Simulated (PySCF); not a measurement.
**Static response to an electric field**

Species: Zr(C5H4Cl)Cl3, C5H4Cl4Zr (singlet state).
Cartesian coordinates in Å at the PBE0-D3(BJ)/def2-SVP level; atoms count from 1:
```
atom  x, y, z in Å
Zr1    0.0977    0.0242   -1.3538
C2     0.5138   -0.9846    0.9018
Cl3    1.3885   -2.4556    0.9791
C4    -0.8914   -0.8711    0.7662
C5    -1.1941    0.5108    0.7147
C6     0.0177    1.2370    0.8164
C7     1.0833    0.3121    0.9303
H8    -1.5914   -1.7017    0.7033
H9    -2.1876    0.9414    0.5938
H10    0.1168    2.3216    0.7879
H11    2.1448    0.5365    1.0135
Cl12   2.3331    0.0425   -2.0865
Cl13  -0.9201    1.8809   -2.3699
Cl14  -0.9307   -1.8377   -2.3535
```

Level: B3LYP/def2-SVPD (PySCF), static field, nuclei fixed, core orbitals frozen in the response. The polarisability tensor in these axes (au):

```
x   143.80  -8.27   4.54
y    -8.27 153.62  -7.96
z     4.54  -7.96 143.61
```

Problem. Give the principal values, the mean and the anisotropy Δα = √{½[(α1 − α2)² + (α2 − α3)² + (α1 − α3)²]}.

Solution. Principal values 139.09, 139.22 and 162.72 au; mean 147.01 au = 21.78 Å³ = 24.24 × 10⁻⁴⁰ C²·m²/J; Δα = 23.57 au (16 % of the mean).

Problem. What is the dipole moment, and where does it point?

Solution. (-0.86, 0.95, 3.88) D, 4.08 D in size, pointing from the negative to the positive side. Measured along this direction, the outermost atoms are Cl12 and Cl14 at the negative end and H10 and H9 at the positive end.

Problem. Find the Langevin capture rate constant for H3O+ (19.018 u) meeting this molecule (293.811 u), k = 2.342 × 10⁻⁹ cm³/s × √(α in Å³ / reduced mass in u).

Solution. The reduced mass is 17.86 u, so k = 2.59 × 10⁻⁹ cm³/s. The formula leaves out the permanent dipole, which adds to the capture rate.

Problem. How large is μ²/3kT at 350 K beside α?

Solution. In Gaussian units μ²/3kT = 115.02 Å³ against 21.78 Å³, a ratio of 5.28; the Debye molar polarisation (4π/3)N_A(α + μ²/3kT) is 345.1 cm³/mol, leaving out the vibrational part.

Problem. Rayleigh depolarisation ratio (linearly polarised light, static tensor)?

Solution. ρ = 3Δα²/(45ᾱ² + 4Δα²) = 1666.0/(972527 + 2221.3) = 0.00171.

Isolated species at its PBE0-D3(BJ)/def2-SVP geometry, gas phase. Atoms past krypton carry effective core potentials; spin–orbit coupling is left out.

These values come from a run that also computed excited states and ΔSCF ions. On Intel Xeon at 2.50 GHz, one thread, shared host with 64 logical CPUs at a one-minute load of 53, this took 17 min of wall time (grids of density and orbitals included) and 1.5 GiB of memory at its peak.
